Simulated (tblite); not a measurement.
Start geometry of `c1cc2cnnn2cc1C1CC1` from a force field or distance geometry (Å):
```
atom  x, y, z in Å
C1     0.2362    1.3605    0.8858
C2     1.6026    1.4530    0.7120
C3     2.2432    0.4327    0.0341
C4     3.5726    0.2929   -0.2748
N5     3.6480   -0.8784   -0.9519
N6     2.4386   -1.4223   -1.0938
N7     1.5547   -0.6172   -0.4866
C8     0.2260   -0.7289   -0.3373
C9    -0.4424    0.2626    0.3494
C10   -1.9247    0.2387    0.5667
C11   -2.5310   -1.1243    0.6721
C12   -2.7688   -0.2799   -0.5779
H13   -0.2689    2.1427    1.4293
H14    2.1624    2.2990    1.1324
H15    4.3876    0.9635    0.0010
H16   -0.3389   -1.5832   -0.7415
H17   -2.3932    1.0716    1.1249
H18   -1.8923   -2.0217    0.6133
H19   -3.4728   -1.2869    1.2268
H20   -2.2752   -0.7308   -1.4693
H21   -3.7725    0.1732   -0.6606
```

Problem. What comes out of this run: tblite 0.8.0, GFN2-xTB geometry optimisation, gas phase?

Solution. 
```
atom  x, y, z in Å
C1     0.2303    1.3840    0.9043
C2     1.5797    1.5146    0.7679
C3     2.2898    0.5243    0.0722
C4     3.6048    0.2406   -0.2997
N5     3.6107   -0.9047   -0.9780
N6     2.4135   -1.3778   -1.0732
N7     1.5875   -0.5459   -0.4522
C8     0.2480   -0.6796   -0.3216
C9    -0.4641    0.2703    0.3548
C10   -1.9280    0.1812    0.5265
C11   -2.6185   -1.1516    0.6604
C12   -2.8035   -0.3484   -0.5813
H13   -0.3352    2.1342    1.4358
H14    2.1168    2.3555    1.1768
H15    4.5015    0.7926   -0.1109
H16   -0.1773   -1.5579   -0.7783
H17   -2.3382    0.9931    1.1144
H18   -2.0128   -2.0430    0.6151
H19   -3.4401   -1.2216    1.3563
H20   -2.3204   -0.6788   -1.4876
H21   -3.7532    0.1359   -0.7476
```

The energy falls by 14.4 kcal/mol over 39 L-BFGS steps, the largest force on an atom goes from 1.89 to 0.009 eV/Å, and the atoms move by 0.102 Å rms after alignment. The bond that changes most is N5–N6 (both ends pyridine-type nitrogen), which shortens by 0.043 Å. Bonds longer at the end by more than 0.005 Å: 6 of 23; shorter: 16. Among the angles that change most is C2–C3–C4, from 129.4° to 138.8°. Among the dihedrals that turn most is C9–C10–C11–H19, from 154° to 142°. Rotational constants go from 2553, 631.6, 527.4 to 2514, 623.5, 519.9 MHz. The orientation of the end geometry is arbitrary; only internal coordinates are fixed.

Its GFN2-xTB frequencies are all real (lowest 59 cm⁻¹). The numbers are those of one conformer. 2 starts were optimised and ended at 0.00 and 1.50 kcal/mol (GFN2-xTB); the lowest of these is shown.

These are computed values.

Wall time of the runs with 21 atoms in the input: GFN2-xTB geometry optimisation, 0.56 s; GFN2-xTB harmonic vibrations run, 1.7 s. They ran on one thread of Arm Neoverse N1. The times give a sense of scale, and aren't a controlled comparison. The hosts were shared with other jobs, which can slow a run.
